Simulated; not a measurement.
Values are calculated unless marked as measured or tabulated.
Problem. Fm+, 99 electrons, occupied as [Rn] 5f12 7s1. Code: a radial shooting solver on a logarithmic mesh with Libxc functionals. Model: scalar-relativistic Kohn-Sham, r2SCAN, spin-polarised, spherical densities, finite nucleus; open shells are filled with parallel spins first (spin-orbit coupling, left out, can overturn this in heavy ions); meta-GGA in the generalised Kohn-Sham scheme; Fermi nuclear charge, rms radius 5.89 fm (estimated from 0.836 A^(1/3) + 0.57 fm). Some entries of the table are withheld. Estimate them.

orbital,occ.,eigenvalue (hartree),<r> (bohr),<r^2> (bohr^2)
1s up,1,-5244.777,0.01200,0.0002050
1s down,1,-5244.776,0.01200,0.0002050
2s up,1,-1015.114,0.05031,0.003025
2s down,1,-1015.114,0.05031,0.003025
2p up,3,-815.9114,0.04811,0.002845
2p down,3,-815.9111,0.04811,0.002845
3s up,1,-263.7219,0.1301,0.01941
3s down,1,-263.7068,0.1300,0.01941
3p up,3,-209.3131,0.1363,0.02160
3p down,3,-209.2969,0.1363,0.02160
3d up,5,-167.9357,0.1247,0.01816
3d down,5,-167.9232,0.1247,0.01816
4s up,1,-70.80374,0.2793,0.08797
4s down,1,-70.79661,0.2793,0.08798
4p up,3,-53.04577,0.3043,0.1051
4p down,3,-53.04144,0.3043,0.1051
4d up,5,-37.19945,0.3147,0.1138
4d down,5,-37.19380,0.3147,0.1138
4f up,7,-21.20168,0.3047,0.1078
4f down,7,-21.18921,0.3047,0.1078
5s up,1,-16.47455,0.5691,0.3619
5s down,1,-16.43481,0.5685,0.3611
5p up,3,-10.82458,0.6448,0.4664
5p down,3,-10.76993,0.6440,0.4653
5d up,5,-5.39545,0.7442,0.6290
5d down,5,-5.33105,0.7437,0.6283
6s up,1,-2.51993,1.255,1.764
6s down,1,-2.47263,1.261,1.781
6p up,3,-1.21148,1.601,2.899
6p down,3,-1.17992,1.602,2.896
5f up,7,-0.46154,1.107,1.526
5f down,5,-0.40203,1.120,1.569
7s up,1,-0.36872,(1),13.75
7s down,0,-0.30474,(2),15.00
6d up,0,-0.23320,(3),10.50
7p up,0,-0.18853,4.573,(4)

Solution. 
(1) 7s up <r> (bohr): 3.504
(2) 7s down <r> (bohr): 3.625
(3) 6d up <r> (bohr): 2.973
(4) 7p up <r^2> (bohr^2): 23.42

The calculation behind this needed 0.45 s (wall time) on one thread (processor not recorded).
